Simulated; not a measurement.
Someone proposes this structure and relaxes it. SbCl5 (intended: SMILES [Cl][Sb]([Cl])([Cl])([Cl])[Cl]), every atom displaced at random, sigma 0.10 A.

```xyz
6

Sb     0.0714     0.1076    -0.0171
Cl     1.9185    -0.2971    -1.2067
Cl     0.9978    -1.0498     1.7115
Cl    -0.8810     0.8346    -1.8881
Cl    -1.7867    -1.6246     0.1443
Cl    -0.3199     2.0293     1.2561
```
Charge 0, spin multiplicity 1.

Task: Does this structure survive relaxation with B3LYP (VWN5)/def2-TZVP with def2 ECPs, restricted as run, and what comes out?

Result: After 4 energy evaluations the energy has fallen by 14.1 kcal/mol and the intended bonds are there. The end point (D3h): minimum.

Final geometry:
```xyz
6

Sb     0.0000     0.0000     0.0000
Cl     1.9453    -0.3643    -1.2357
Cl     1.0191    -0.9966     1.8997
Cl    -1.0194     0.9975    -1.8991
Cl    -1.6732    -1.6254     0.0451
Cl    -0.2717     1.9888     1.1899
```

Bonds are judged by distance (1.2 times the sum of covalent radii, 1.32 for bridging hydrogen, 1.5 where pieces are held stiffly; atoms across a flat four-ring of two O, N, S or halogen bridges, and doubly bridged s-block atoms, are not joined).
